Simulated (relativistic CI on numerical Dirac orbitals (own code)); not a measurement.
## Cubic crystal-field splitting of No³⁺ by operator equivalents

Problem. No³⁺ (5f13) sits in a cubic field with the Wybourne parameters B⁴₀ = -1720 and B⁶₀ = 670 cm⁻¹. Find the levels of its ground J multiplet, neglecting the mixing with the other J.

Working.
1. One f hole has the ground level ²F7/2 with g_J = 8/7 and the Stevens factors β = −2/1155 and γ = 4/27027.
2. Stevens form: B₄ = β B⁴₀/8 = 0.3723 and B₆ = γ B⁶₀/16 = 0.00620 cm⁻¹, in H = B₄(O₄⁰ + 5O₄⁴) + B₆(O₆⁰ − 21O₆⁴).
3. For J = 7/2 the eigenvalues are E(Γ6) = 840B₄ − 25200B₆ = 156.6, E(Γ7) = −1080B₄ − 15120B₆ = -495.8 and E(Γ8) = 120B₄ + 20160B₆ = 169.6 cm⁻¹.
4. Order and energies above the lowest: Γ7 0.0, Γ6 652.3, Γ8 665.4 cm⁻¹. A Γ7 ground doublet has the isotropic |g| = 3.429.

Check. Diagonalising spin-orbit coupling (free-ion gap 18121 cm⁻¹, from a Dirac-Coulomb-Breit calculation) and field together in all 14 states gives Γ7 0.0, Γ6 670.9, Γ8 683.9 cm⁻¹, with |g| = 3.467. The other multiplet starts at 18326 cm⁻¹; the differences from the hand values come from J mixing and grow with the ratio of the field to that gap.
